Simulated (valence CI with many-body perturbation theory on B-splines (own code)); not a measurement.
Questions on Fm18+

Calculated by valence CI with perturbative core correlation (CI+MBPT): four valence electrons over a frozen Dirac-Fock core [Xe] 4f14 5d10, a basis of 7 s, 7 p, 7 d, 7 f, 4 g, 2 h functions for each j, with the one-electron correlation potential Σ1 (screened to all orders), the two-electron term Σ2, the three-electron term Σ3, Breit, model QED; selected single and double excitations, second order for the rest, scaled by the run's own slope (own B-spline code, finite nucleus).

No measured spectrum was set against this ion. As an estimate, terms of the open shell hold to a few per cent of their energy, and close levels can change places; configurations with another count of f electrons can be misplaced by thousands of cm⁻¹.

Levels are named by their leading jj configuration (3d3/2^4 stands for four electrons in 3d with j = 3/2), which in mixed levels can hold well under half, so a name can repeat and another be missing.

Rates and lifetimes use the calculated energies. Strong lines usually hold to 10 to 20 %, long lifetimes can be off by a factor of two.

What is the ground level?

(5f5/2^2 6s^2) J=4, composition 83 % 5f2 6s2 3H + 15 % 5f2 6s2 1G, g = 0.835.

Where does the other parity begin?

At (5f5/2^3 6s) J=4, 22.330 eV.

What is the ionisation energy?

364.15 eV; NIST lists 377 ± 19 eV (theoretical).

Name the longest-lived excited levels whose lifetime is computed, and their main decay.

(5f5/2^2 6s^2) J=2 at 1.181 eV lives 2160 s, mostly by E2 to (5f5/2^2 6s^2) J=4; (5f5/2^2 6s^2) J=0 at 4.767 eV lives 1.96 s, mostly by E2 to (5f5/2^2 6s^2) J=2; (5f5/2 6s^2 6p1/2) J=3 at 6.917 eV lives 46.8 ms, mostly by E2 to (5f5/2^2 6s^2) J=4.

Among levels below 58.853 eV, which E1 lines absorb most strongly from the ground level?

to (5f5/2^2 6s 6p1/2) J=3 at 40.16 nm, f = 0.0350; to (5f5/2 5f7/2^2 6s) J=5 at 40.79 nm, f = 0.0312; to (5f5/2^2 6s 6p1/2) J=4 at 39.36 nm, f = 0.0286.

How well does LS coupling describe the low levels?

Among the lowest 20 levels the leading LS term, summed over configurations, holds 68 % on average. For single configurations the figures are 67 % in LS and 87 % in jj coupling. Terms mix most in the J = 2 level at 5.665 eV, where the leading one holds 40 %.

Time and hardware: the calculation behind this took 7.6 min of wall time on one thread of Intel Xeon at 2.3 GHz. The host was shared with other jobs, which can slow a run.
